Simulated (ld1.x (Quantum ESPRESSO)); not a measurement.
# Building the RRKJ potential for Am (LDA (PZ), scalar-relativistic).

ld1.x (Quantum ESPRESSO) 7.5 was run on this input:

```
&input
   title='Am', zed=95., rel=1, dft='PZ', iswitch=3,
   config='[Rn] 5f7 6d0 7s2 7p0',
   nld=4, rlderiv=3.95, eminld=-2.0, emaxld=5.0, deld=0.02
 /
 &inputp
   pseudotype=2, tm=.false., rho0=0.01, lloc=0,
   nlcc=.true., new_core_ps=.true.,
   file_pseudopw='Am.UPF', file_wfcaegen='ae.wfc', file_wfcncgen='nc.wfc', file_beta='beta', file_chi='chi'
 /
4
7P  2  1   0.00   0.00  3.65  3.65  0.0
6D  3  2   0.00   0.00  2.55  2.55  0.0
5F  4  3   7.00   0.00  1.20  1.20  0.0
7S  1  0   2.00   0.00  3.15  3.15  0.0
 &test
   configts(1)='5f7 6d0 7s2 7p0'
 /
```

Command:

```bash
ld1.x < Am.in > Am.out
```

Resulting log (shortened: banner, matrices, multipoles, cross overlaps and the repeated all-electron block are left out):

```
[... start of the log left out ...]
     s(3D/3D) =  1.000000  <r> =   0.1329  <r2> =    0.0206  r(max) =   0.1090
     s(5S/5S) =  1.000000  <r> =   0.6253  <r2> =    0.4370  r(max) =   0.5967
     s(5P/5P) =  1.000000  <r> =   0.7063  <r2> =    0.5600  r(max) =   0.6677
     s(4D/4D) =  1.000000  <r> =   0.3407  <r2> =    0.1335  r(max) =   0.3154
     s(6S/6S) =  1.000000  <r> =   1.3837  <r2> =    2.1415  r(max) =   1.2632
     s(5D/5D) =  1.000000  <r> =   0.8243  <r2> =    0.7718  r(max) =   0.7472
     s(4F/4F) =  1.000000  <r> =   0.3339  <r2> =    0.1301  r(max) =   0.2715
     s(6P/6P) =  1.000000  <r> =   1.7465  <r2> =    3.4480  r(max) =   1.5237
     s(5F/5F) =  1.000000  <r> =   1.3677  <r2> =    2.4250  r(max) =   0.9595
     s(6D/6D) =  1.000000  <r> =   3.6446  <r2> =   16.5171  r(max) =   2.4501
     s(7S/7S) =  1.000000  <r> =   4.0255  <r2> =   18.3991  r(max) =   3.3910
     s(7P/7P) =  1.000000  <r> =   6.2121  <r2> =   44.4658  r(max) =   5.1224

     ------------------------ End of All-electron run ------------------------

     --------------------- Generating NC pseudopotential ---------------------

      Generating local pot.: lloc=0, matching radius rcloc =   3.1500

      Computing core charge for nlcc:

       r > 2.22 : true rho core
      Core charge pseudized with two Bessel functions
      Integrated core pseudo-charge :  12.20
     Message from routine compute phi:
     negative determinant

      ld=   0.377919 f2ae  0.127055 faenor  0.103657
           1        1294        1293   99.099372407981818

 %%%%%%%%%%%%%%%%%%%%%%%%%%%%%%%%%%%%%%%%%%%%%%%%%%%%%%%%%%%%%%%%%%%%%%%%%%%%%%
     Error in routine compute_chi (1):
     n is too large
 %%%%%%%%%%%%%%%%%%%%%%%%%%%%%%%%%%%%%%%%%%%%%%%%%%%%%%%%%%%%%%%%%%%%%%%%%%%%%%

     stopping ...
```

The run stopped because the Bessel-function wave could not be built (negative determinant in compute_phi), and the routine for χ then failed on it.

The run took about 0.22 s on one core of a shared server CPU.
